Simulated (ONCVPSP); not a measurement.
## PBE ONCV dataset for holmium, scalar-relativistic all-electron reference.

ONCVPSP 4.0.1 input, shortened (lines: element, Z, core and valence counts, functional; n l f; lmax; l rc ep ncon nbas qcut; lloc lpopt rc5 dvloc0; l nproj debl; icmod fcfact rcfact), PBE, scalar-relativistic:

```
  Ho 67.00    9    5        4      upf
    1    0    2.00
    2    0    2.00
    2    1    6.00
    3    0    2.00
    3    1    6.00
    3    2   10.00
    4    0    2.00
    4    1    6.00
    4    2   10.00
    4    3   10.00
    5    0    2.00
    5    1    6.00
    5    2    1.00
    6    0    2.00
    3
    0    2.00    0.00    3    6    5.90
    1    1.95    0.00    4    7    7.10
    2    2.75    0.00    4    9    4.80
    3    1.10    0.00    5    9   14.50
    4    5    0.85    6.00
    0    2    2.10
    1    2    3.30
    2    2    3.70
    3    2    3.70
    0    0.00    0.00
```

All-electron outer shells of the reference configuration (PBE, scalar-relativistic, ld1.x):

```tsv
shell	level (eV)	outermost node (bohr)	outermost maximum (bohr)
4d	-166.33	0.25	0.52
5s	-54.41	0.61	1.13
5p	-29.13	0.66	1.28
4f	-9.36	–	0.52
6s	-4.34	1.52	3.26
5d	-2.20	0.74	1.91
```

**Question.** Estimate the cutoffs (Ha) at which the residual kinetic energy of the hardest occupied pseudo-wave falls to 1 and 0.1 mHa per electron.

**Answer.** 105 Ha and 258 Ha.

**Question.** Does the potential have ghost states?

**Answer.** Ghosts flagged at negative energy: s at -168.4 eV, d at -455.1 eV; GHOST(+) flagged for p at 109.3 eV. A true bound ghost makes a file unfit for plane-wave use.

**Question.** Which valence shell sets the plane-wave cutoff?

**Answer.** 4f: 105 Ha for 1 mHa per electron, against 16 Ha for 5p.

Its largest configuration-test error is -45 meV (4f11 5s2 5p6 5d0 6s0). 3 of 4 tests not solved or not reliable. Not counted: 4f11 5s2 5p6 5d0 6s2 (all-electron energy unsafe for a near-neutral lanthanide with less than one 5d electron, printed error -97 meV); 4f11 5s2 5p6 5d0 6s1 (all-electron energy unsafe for a near-neutral lanthanide with less than one 5d electron, printed error -68 meV); 4f11 5s2 5p6 5d0 6s1.5 (all-electron energy unsafe for a near-neutral lanthanide with less than one 5d electron, printed error -80 meV).

Timing: the ONCVPSP run behind this took 5.4 s on one thread (processor not recorded).
